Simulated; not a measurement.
Values are calculated unless marked as measured or tabulated.
Ac II, configuration [Rn] 7s(up 1, down 1). Code: a radial shooting solver on a logarithmic mesh with Libxc functionals. Model: scalar-relativistic Kohn-Sham, r2SCAN, spin-polarised, spherical densities, finite nucleus; meta-GGA in the generalised Kohn-Sham scheme; Fermi nuclear charge, rms radius 5.6697 fm.

Unscreened Slater integrals over Kohn-Sham orbitals (eV). They are taken over the spin-up orbitals.

\begin{tabular}{lr}
integral & value \\ \hline
F0(7s,7s) & 6.1441 \\
F0(7s,6p) & 7.4595 \\
G1(7s,6p) & 0.74998 \\
F0(7s,6s) & 7.6396 \\
G0(7s,6s) & 0.33708 \\
F0(6p,6p) & 12.512 \\
F2(6p,6p) & 6.8391 \\
F0(6p,6s) & 13.623 \\
G1(6p,6s) & 8.5778 \\
F0(6s,6s) & 15.244 \\
\end{tabular}

The run behind this took 0.26 s of wall time on one thread (processor not recorded).
